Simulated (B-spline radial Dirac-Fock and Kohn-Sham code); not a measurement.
The computed values come from a radial B-spline solver: ΔSCF Dirac-Fock with Breit, self-energy and vacuum polarisation, finite nucleus, configuration average. Free atoms and ions in their tabulated ground configurations, energies from the vacuum level.

Question: Order these levels by binding energy, lowest first.
A. Es³⁺ 2p3/2
B. Pt⁺ 2p1/2
C. Ra⁺ 2p1/2
D. W⁵⁺ 2s
E. Bi⁶⁺ 2p1/2
F. Rn³⁺ 2s

Answer: D (12178.6 eV), B (13290.0 eV), E (15799.1 eV), F (18095.2 eV), C (18497.8 eV), A (20420.2 eV).

Question: Order these levels by binding energy, lowest first.
A. I³⁺ 4d5/2
B. Si⁺ 2s
C. La 4d5/2
D. Os⁷⁺ 5p1/2
E. No⁺ 5d3/2
F. Ir⁴⁺ 5s

Answer: A (90.90 eV), C (112.2 eV), F (159.5 eV), D (163.3 eV), B (172.5 eV), E (178.5 eV).

Question: Order these levels by binding energy, lowest first.
A. Mn²⁺ 3d
B. Tc²⁺ 4d
C. U³⁺ 5f
D. C⁺ 2p
E. Ga⁺ 4s
F. Ge 4s

Answer: F (14.68 eV), E (18.75 eV), D (24.04 eV), B (27.09 eV), C (29.71 eV), A (30.26 eV).

Question: Order these levels by binding energy, lowest first.
A. Ho⁵⁺ 5s
B. W³⁺ 5p1/2
C. Ir⁶⁺ 5p3/2
D. Tl⁷⁺ 5d
E. Kr⁴⁺ 3d3/2
F. Zn³⁺ 3p3/2

Answer: B (86.79 eV), D (117.6 eV), A (123.0 eV), C (139.1 eV), F (141.6 eV), E (153.2 eV).
